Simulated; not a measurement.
Dynamic dipole polarisability and lines of the astatine ion At5+, [Hg]. Calculated with a radial shooting solver on a logarithmic mesh with Libxc functionals: scalar-relativistic Kohn-Sham, LDA (Slater exchange, VWN5 correlation), spin-unpolarised, spherical densities, finite nucleus; Fermi nuclear charge, rms radius of each element as measured or else 0.836 A^(1/3) + 0.57 fm. Time-dependent linear response with the Hartree and adiabatic LDA kernel, continuum included through the Sternheimer equations, no spin-orbit coupling, so fine structure and intercombination lines are absent. Lines are the poles of the dipole polarisability below minus the highest occupied eigenvalue, found on a grid refined at the orbital gaps; the lowest seven at most are given, and weak or close lines can be missed. The first line takes the name of the lowest orbital gap if no other gap lies below it; otherwise a line is named after a gap within 0.6 % of it, if that gap stands alone.

| photon energy (eV) | alpha (bohr^3) |
|---|---|
| 0 | 5.630 |
| 1.140 | 5.643 |
| 5.701 | 5.987 |
| 10.263 | 7.103 |
| 14.824 | 11.09 |
| 19.385 | -81.81 |
| 23.946 | -3.202 |
| 28.507 | 0.1578 |
| 33.069 | 1.699 |
| 37.630 | 3.458 |
| 42.191 | 39.46 |
| 46.752 | -0.3198 |
| 51.313 | 1.691 |
| 55.875 | 2.861 |
| 60.436 | 4.977 |
| 64.997 | -7.745 |

Lines (eV, oscillator strength): 19.003 (65.25 nm, 6s-6p), f = 1.67; 42.478 (29.19 nm, unassigned), f = 1.24; 53.988 (22.97 nm, 6s-8p), f = 0.0379; 59.012 (21.01 nm, 6s-9p), f = 0.0419; 61.911 (20.03 nm, unassigned), f = 0.0464; 64.976 (19.08 nm, unassigned), f = 0.0825; 66.777 (18.57 nm, unassigned), f = 2.13. Higher lines, where found, are left out when the end of the mesh affects them. Those listed give 77 % of the static polarisability (sum of f/w^2). Orbital energy gaps for comparison: 6s-6p 16.771 eV; 5d-6p 41.253 eV; 6s-7p 43.818 eV; 6s-8p 54.039 eV; 6s-9p 59.052 eV. At laser wavelengths: 1550 nm 5.636, 1064 nm 5.643, 780 nm 5.655, 532 nm 5.685, 355 nm 5.756, 266 nm 5.861, 193 nm 6.096 bohr^3.

The calculation behind this took 7.5 s (wall time) on one thread (processor not recorded).
